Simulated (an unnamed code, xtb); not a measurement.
Species: sum formula AlCl2F, charge 0, multiplicity 1. SMILES: [Al]([Cl])([Cl])[F]

Atoms: F1, Al2, Cl3, Cl4. Bonds: F1-Al2, Al2-Cl3, Al2-Cl4.

Optimised bond lengths (Å) and angles (degrees) at several levels: GFN-FF with xtb; GFN1-xTB with xtb; GFN2-xTB with xtb; HF/def2-TZVP with the unnamed code; SVWN5/def2-TZVP with the unnamed code; PBE0/def2-TZVP with the unnamed code; MP2/def2-TZVP with the unnamed code.

```
coordinate   GFN-FF  GFN1-xTB  GFN2-xTB  HF/def2-TZVP  SVWN5/def2-TZVP  PBE0/def2-TZVP  MP2/def2-TZVP
-----------  ------  --------  --------  ------------  ---------------  --------------  -------------
F1-Al2        1.704     1.635     1.655         1.612              ___           1.633          1.639
Al2-Cl3       2.182     2.048     2.018         2.067              ___           2.065          2.071
F1-Al2-Cl3    120.6     116.8     116.3         119.0              ___           119.2          119.4
Cl3-Al2-Cl4   118.9     126.4     127.3         121.9              ___           121.6          121.2
```

Question: Some entries are withheld; supply them.

Answer: 
- F1-Al2, SVWN5/def2-TZVP: 1.631
- Al2-Cl3, SVWN5/def2-TZVP: 2.057
- F1-Al2-Cl3, SVWN5/def2-TZVP: 119.2
- Cl3-Al2-Cl4, SVWN5/def2-TZVP: 121.7
